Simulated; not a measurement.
Problem. Bk59+, 38 electrons, occupied as [Kr] 4d2. Calculated with a radial shooting solver on a logarithmic mesh with Libxc functionals: Dirac Kohn-Sham, BLYP, spin-unpolarised, spherical densities, finite nucleus; open shells fill j = l - 1/2 first; Fermi nuclear charge, rms radius 5.82 fm (estimated from 0.836 A^(1/3) + 0.57 fm).

Spin-orbit splittings of the eigenvalues, e(l+1/2) - e(l-1/2), with zeta = 2 splitting/(2l+1) and mean radii in bohr:

shell  occ.  splitting (eV)  zeta (eV)  <r> j=l-1/2  <r> j=l+1/2
2p        6            5004       3336      0.04173      0.05263
3p        6            1205      803.4       0.1254       0.1439
3d       10           239.6      95.82       0.1235       0.1289
4p        6           404.7      269.8       0.2645       0.2916
4d        2           81.24      32.50       0.2780       0.2852
5p        0               ?          ?       0.4608       0.4978

Estimate the 5p splitting.

Solution. 177.1 eV (zeta = 118.0 eV).

The calculation behind this took 0.1 s on one thread (processor not recorded).
